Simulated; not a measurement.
Ionisation ladder of curium, from Cm XLV to Cm LXVI. Each ion is in the ground configuration listed by NIST, and IE = E(next ion) - E(this ion). Method: scalar-relativistic Kohn-Sham, LDA (Slater exchange, VWN5 correlation), spin-polarised, spherical densities, finite nucleus; open shells are filled with parallel spins first (spin-orbit coupling, left out, can overturn this in heavy ions); Fermi nuclear charge, rms radius 5.8153 fm; computed with a radial shooting solver on a logarithmic mesh with Libxc functionals.

species        configuration  E (hartree)  IE, Delta-SCF (eV)  -e(HOMO) (eV)     HOMO  <r> HOMO (bohr)  IE, NIST (eV)    kind  error (eV)
Cm XLV         [Kr] 4d10 4f6  -30002.1194              2187.3         2149.9    4f up            0.289           2160  theory       +27.3
Cm XLVI        [Kr] 4d10 4f5  -29921.7361              2264.6         2226.6    4f up            0.287           2240  theory       +24.6
Cm XLVII       [Kr] 4d10 4f4  -29838.5152              2342.7         2304.4    4f up            0.284           2320  theory       +22.7
Cm XLVIII      [Kr] 4d10 4f3  -29752.4231              2421.7         2383.0    4f up            0.282           2410  theory       +11.7
Cm XLIX        [Kr] 4d10 4f2  -29663.4265              2501.6         2462.5    4f up            0.280           2490  theory       +11.6
Cm L           [Kr] 4d10 4f1  -29571.4933              2582.4         2542.9    4f up            0.278           2580  theory        +2.4
Cm LI              [Kr] 4d10  -29476.5919              3007.1         2972.0       4d            0.299           2976  theory       +31.1
Cm LII              [Kr] 4d9  -29366.0835              3082.4         3047.1  4d down            0.297           3050  theory       +32.4
Cm LIII             [Kr] 4d8  -29252.8071              3158.1         3122.7  4d down            0.296           3125  theory       +33.1
Cm LIV              [Kr] 4d7  -29136.7486              3234.1         3198.6  4d down            0.294           3207  theory       +27.1
Cm LV               [Kr] 4d6  -29017.8958              3310.4         3274.7  4d down            0.293           3284  theory       +26.4
Cm LVI              [Kr] 4d5  -28896.2396              3405.4         3368.8    4d up            0.291           3360  theory       +45.4
Cm LVII             [Kr] 4d4  -28771.0932              3483.9         3447.1    4d up            0.289           3515  theory       -31.1
Cm LVIII            [Kr] 4d3  -28643.0611              3562.8         3525.8    4d up            0.288           3593  theory       -30.2
Cm LIX              [Kr] 4d2  -28512.1294              3642.1         3604.9    4d up            0.286           3679  theory       -36.9
Cm LX               [Kr] 4d1  -28378.2864              3721.5         3684.2    4d up            0.285           3758  theory       -36.5
Cm LXI                  [Kr]  -28241.5232              4182.8         4147.1       4p            0.287           4078  theory      +104.8
Cm LXII    [Ar] 3d10 4s2 4p5  -28087.8070              4261.0         4225.4  4p down            0.286           4156  theory      +105.0
Cm LXIII   [Ar] 3d10 4s2 4p4  -27931.2197              4338.1         4303.1  4p down            0.285           4239  theory       +99.1
Cm LXIV    [Ar] 3d10 4s2 4p3  -27771.7956              4435.3         4398.7    4p up            0.283           4317  theory      +118.3
Cm LXV     [Ar] 3d10 4s2 4p2  -27608.7998              4514.8         4478.4    4p up            0.282           4791  theory      -276.2
Cm LXVI    [Ar] 3d10 4s2 4p1  -27442.8822              4593.3         4557.5    4p up            0.281           4880  theory      -286.7

Reference values: NIST Atomic Spectra Database (exp. = measured, semi-emp. = semi-empirical, theory = theoretical value adopted there). The ionisation energy per charge of the ion left behind rises most, in proportion, at Cm LI ([Kr] 4d10), from 51.648 to 58.962 eV. Open shells are spherical and high-spin; term and fine-structure splittings are not resolved. Spin-orbit splitting is averaged out at the scalar-relativistic level.

Cost: 23 timed runs behind this needed 0.15 to 0.2 s of wall time each (median 0.17 s), on one thread (processor not recorded).
